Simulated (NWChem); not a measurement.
Species: AlH3OCl2; SMILES of its parts O.[Cl][AlH][Cl]

```xyz
7

Al    -0.1721    -0.6863     0.0000
H     -0.2656    -2.2539     0.0000
Cl     0.3916     0.3100     1.8074
Cl     0.3916     0.3100    -1.8074
O     -2.0176     0.0445     0.0000
H     -2.1166     0.6128     0.7817
H     -2.1166     0.6128    -0.7817
```
Atoms are numbered in this order, from 1.

Computed with NWChem. STO-3G and 3-21G are far too small for this property and stand as cheap habits. Structure relaxed at the PBE0/def2-SVP level. Isolated, static molecule.

GIAO at Hartree-Fock/STO-3G: principal shieldings of O5 are 350.6, 380.3, 421.8 ppm; an isolated water molecule has σ = 363.0 ppm at the same levels.

Find the isotropic 17O shift, its principal values, the span and the skew.


1. σ(iso) = one third of the sum = 384.2 ppm.
2. δ = σ(reference) − σ = -21.2 ppm against water.
3. δ11, δ22, δ33 = 12.4, -17.3, -58.8 ppm.
4. Span Ω = δ11 − δ33 = 71.2 ppm; skew κ = 3(δ22 − δ(iso))/Ω = 0.17.
